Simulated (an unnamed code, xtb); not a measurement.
One start relaxed at several levels (xtb for GFN2-xTB, else the unnamed code in def2-TZVPD; the unnamed code runs restricted): C2H3O2 (charge -1), drawn as [CH2-]C(=O)O.

```xyz
7

C      0.1563    -0.6604     0.9007
O     -1.3938     0.8060    -0.1023
O      0.5761     0.4901    -1.2421
C     -0.2671     0.2466    -0.1633
H      1.1237    -1.1424     0.8510
H     -0.4928    -0.8562     1.7442
H      0.2975     1.1163    -1.9882
```
Charge -1, spin multiplicity 1.

Bonds are judged by distance (1.2 times the sum of covalent radii, 1.32 for bridging hydrogen, 1.5 where pieces are held stiffly; atoms across a flat four-ring of two O, N, S or halogen bridges, and doubly bridged s-block atoms, are not joined).

```csv
level,first stationary point,lowering from it (kcal/mol),final structure,point group,C–C bonds (Å),C–O bonds (Å),C–H bonds (Å),lowest mode (cm⁻¹),"rough cost (core-s, shared machine)"
GFN2-xTB,minimum,0.0,same bonds,Cs,1.350,1.255 to 1.447,1.077,392,-
PBE0-D3(BJ),minimum,0.0,same bonds,Cs,?,?,?,?,200
```

Estimate the withheld PBE0-D3(BJ) entries.


- PBE0-D3(BJ), C–C bonds (Å): 1.373
- PBE0-D3(BJ), C–O bonds (Å): 1.253 to 1.419
- PBE0-D3(BJ), C–H bonds (Å): 1.082
- PBE0-D3(BJ), lowest mode (cm⁻¹): 432

GFN2-xTB: Another start of this set ends 29.9 kcal/mol lower at this level (CC(=O)[O-]; C1).
PBE0-D3(BJ): Another start of this set ends 23.9 kcal/mol lower at this level (CC(=O)[O-]; C1).
